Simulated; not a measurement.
The strontium ion Sr4+, 34 electrons, occupied as [Ar] 3d10 4s2 4p4. Calculated with a radial shooting solver on a logarithmic mesh with Libxc functionals: scalar-relativistic Kohn-Sham, SCAN, spin-polarised, spherical densities, finite nucleus; open shells are filled with parallel spins first (spin-orbit coupling, left out, can overturn this in heavy ions); meta-GGA in the generalised Kohn-Sham scheme; Fermi nuclear charge, rms radius 4.224 fm.

Unscreened Slater integrals over Kohn-Sham orbitals (cm^-1). They are taken over the spin-up orbitals.

integral,value
"F0(4p,4p)",137440
"F2(4p,4p)",73305
"F0(4p,4s)",143910
"G1(4p,4s)",98223
"F0(4p,3d)",176720
"F2(4p,3d)",40667
"G1(4p,3d)",13519
"G3(4p,3d)",12832
"F0(4s,4s)",151630
"F0(4s,3d)",192120
"G2(4s,3d)",16464
"F0(3d,3d)",403580
"F2(3d,3d)",196190
"F4(3d,3d)",124080

Derived for the open shells (J is the average intra-shell exchange parameter used in DFT+U). 4p: J = F2/5 = 14660 cm^-1.

The run behind this took 0.23 s of wall time on one thread (processor not recorded).
